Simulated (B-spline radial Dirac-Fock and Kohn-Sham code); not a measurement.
**Elastic scattering of 5.24 keV electrons by the free mendelevium atom**

Level of theory: relativistic (Dirac) partial waves in the static field of the Dirac-Fock atom with Furness-McCarthy exchange, without polarisation or absorption potentials; a radial finite-basis atomic code.

Input of the calculation (task.json; shells as n, l, electrons):

```json
{"items": [{
  "Z": 101,
  "q": 0,
  "cfg": [[1, 0, 2], [2, 0, 2], [2, 1, 6], [3, 0, 2], [3, 1, 6], [3, 2, 10], [4, 0, 2], [4, 1, 6], [4, 2, 10], [4, 3, 14], [5, 0, 2], [5, 1, 6], [5, 2, 10], [5, 3, 13], [6, 0, 2], [6, 1, 6], [7, 0, 2]],
  "A": 258,
  "rrms": 5.8921,
  "do": "elastic",
  "energies": [[5240.0, 0]],
  "theta": [0, 10, 20, 30, 40, 50, 60, 70, 80, 90, 100, 110, 120, 130, 140, 150, 160, 170, 180]
}]}
```

Launch: `python xray2_run.py task.json out`

```
θ (°)  dσ/dΩ (a₀²/sr)  Sherman function
    0             415             0.000
   10            6.38             0.002
   20           0.942            -0.011
   30           0.315            -0.018
   40           0.146             0.049
   50          0.0778             0.102
   60          0.0450            -0.002
   70          0.0325            -0.205
   80          0.0313            -0.207
   90          0.0322            -0.027
  100          0.0285             0.183
  110          0.0190             0.393
  120         0.00906             0.499
  130         0.00801            -0.238
  140          0.0232            -0.369
  150          0.0548            -0.226
  160          0.0938            -0.126
  170           0.126            -0.057
  180           0.139             0.000
```

The total elastic cross section is 5.41 a₀², the first transport cross section 0.512 a₀² and the second, weighted with (3/2) sin²θ, 0.622 a₀². The mean deflection is ⟨1 − cos θ⟩ = 0.0947, and 3.5 % of the collisions scatter beyond 90°.

On this grid of angles the cross section has minima near 80°, 130°.

Phase shifts modulo π (rad) for κ = −1 to −5: 0.119, 1.116, -0.539, 1.220, 0.161.
